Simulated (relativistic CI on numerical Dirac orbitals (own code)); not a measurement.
**Energy levels of Db LXXXVII**

Computed by Dirac-Coulomb-Breit CI, separate exchange-only KLI orbitals for each configuration, QED by a radiative potential, unscaled Slater integrals (own radial code, finite nucleus).

CI space (outside the closed core [Ne]): 3s2 3p6 3d, 3s2 3p5 3d2, 3s 3p6 3d2, 3s2 3p6 4s, 3s2 3p6 4p, 3s2 3p6 4d, 3s2 3p5 3d 4s, 3s2 3p6 4f, 3s2 3p5 3d 4p, 3p6 3d3, 3p5 3d4, 3p5 3d3 4s. Double excitations out of closed p, d and f shells are left out; levels of such configurations are missing from the list, as are those of other unlisted configurations, and high levels can miss mixing partners. These lack a partner that the ground configuration has and come out too high: 3s2 3p5 3d 4p.

The lowest level is 3s2 3p6 3d 2D_3/2, with 100 % of that term; Hund's rules for 3s2 3p6 3d give 2D with J = 3/2, in agreement.

| No. | Configuration | Term | J | E (10³ cm⁻¹) | % | Next component (%) | Landé g | Lifetime (s) |
| --- | --- | --- | --- | --- | --- | --- | --- | --- |
| 1 | 3s2 3p6 3d | 2D | 3/2 | 0.0 | 100 |  | 0.770 |  |
| 2 | 3s2 3p6 3d | 2D | 5/2 | 3148.5 | 100 |  | 1.173 | 3.06e-09 |
| 3 | 3s2 3p5 3d2 | 4D° | 3/2 | 3265.9 | 33 | 27 4F° | 0.911 | 1.22e-10 |
| 4 | 3s2 3p5 3d2 | 4D° | 1/2 | 3333.3 | 74 | 23 2P° | 0.186 | 1.70e-11 |
| 5 | 3s2 3p5 3d2 | 4F° | 5/2 | 3352.7 | 31 | 24 2D° | 0.976 | 3.42e-11 |
| 6 | 3s2 3p5 3d2 | 2G° | 7/2 | 3359.7 | 36 | 28 2F° | 0.997 | 5.21e-04 |
| 7 | 3s2 3p5 3d2 | 2P° | 3/2 | 3696.5 | 38 | 17 4P° | 1.291 | 7.05e-11 |
| 8 | 3s2 3p5 3d2 | 4D° | 5/2 | 6329.4 | 48 | 23 2F° | 1.215 | 9.13e-10 |
| 9 | 3s2 3p5 3d2 | 4G° | 9/2 | 6363.9 | 69 | 21 2G° | 1.145 | 2.16e-09 |
| 10 | 3s2 3p5 3d2 | 4F° | 7/2 | 6421.7 | 49 | 23 4D° | 1.200 | 3.43e-11 |
| 11 | 3s2 3p5 3d2 | 4D° | 3/2 | 6484.5 | 49 | 32 2D° | 1.083 | 8.45e-12 |
| 12 | 3s2 3p5 3d2 | 2H° | 11/2 | 6491.0 | 77 | 23 4G° | 1.105 | 5.32e-06 |
| 13 | 3s2 3p5 3d2 | 4P° | 5/2 | 6498.2 | 40 | 29 2F° | 1.204 | 2.53e-11 |
| 14 | 3s2 3p5 3d2 | 2G° | 7/2 | 6522.2 | 42 | 29 2F° | 1.077 | 1.67e-10 |
| 15 | 3s2 3p5 3d2 | 2S° | 1/2 | 6624.3 | 37 | 28 4P° | 1.594 | 1.42e-10 |
| 16 | 3s2 3p5 3d2 | 2G° | 7/2 | 6670.8 | 36 | 35 2F° | 1.088 | 6.92e-11 |
| 17 | 3s2 3p5 3d2 | 4D° | 5/2 | 6697.4 | 51 | 38 2D° | 1.240 | 5.87e-11 |
| 18 | 3s2 3p5 3d2 | 2G° | 9/2 | 6723.0 | 66 | 21 2H° | 1.071 | 9.75e-08 |
| 19 | 3s2 3p5 3d2 | 4S° | 3/2 | 6753.3 | 39 | 28 2D° | 1.454 | 6.41e-11 |
| 20 | 3s2 3p5 3d2 | 2D° | 3/2 | 6984.5 | 48 | 22 4F° | 0.862 | 1.72e-13 |
| 21 | 3s2 3p5 3d2 | 2F° | 5/2 | 7044.4 | 80 | 13 2D° | 0.875 | 1.55e-13 |
| 22 | 3s2 3p5 3d2 | 2P° | 1/2 | 7114.9 | 74 | 21 4D° | 0.603 | 1.45e-13 |
| 23 | 3s2 3p5 3d2 | 4G° | 11/2 | 9493.4 | 77 | 23 2H° | 1.204 | 1.63e-09 |
| 24 | 3s2 3p5 3d2 | 2D° | 5/2 | 9614.6 | 53 | 19 2F° | 1.188 | 8.63e-11 |
| 25 | 3s2 3p5 3d2 | 4F° | 9/2 | 9633.0 | 53 | 41 2G° | 1.189 | 1.54e-09 |
| 26 | 3s2 3p5 3d2 | 2F° | 7/2 | 9687.1 | 51 | 41 4D° | 1.218 | 1.41e-12 |
| 27 | 3s2 3p5 3d2 | 2P° | 1/2 | 9787.9 | 60 | 26 2S° | 1.070 | 2.33e-10 |
| 28 | 3s2 3p5 3d2 | 2F° | 7/2 | 9958.1 | 48 | 32 4D° | 1.165 | 4.69e-13 |
| 29 | 3s2 3p5 3d2 | 2P° | 3/2 | 10088.1 | 50 | 27 2D° | 1.255 | 4.15e-12 |
| 30 | 3s2 3p5 3d2 | 2D° | 5/2 | 10215.1 | 59 | 16 2F° | 1.149 | 1.30e-13 |

Energies count from the lowest computed level; ° marks odd parity; lifetimes are radiative, by E1, M1, E2, M2, E3 decay to levels of this space only.

The mean weight of the leading LS term, summed over parents, in these 30 levels is 56 %, and that of the leading jj configuration (from the same eigenvectors) 100 %, so jj coupling describes them better and the LS labels are nominal.

At this charge energies of transitions that change n are usually good to better than 1 %, and those within a shell (Δn = 0) to a few per cent.

LS names give the leading component of a level, which can be under half, so a name can repeat, a term be missing and a line seem to break the LS rules.

Run time: the calculation behind this needed 0.5 s of wall time on one thread of Arm Neoverse V2. The host was shared with other jobs, which can slow a run.
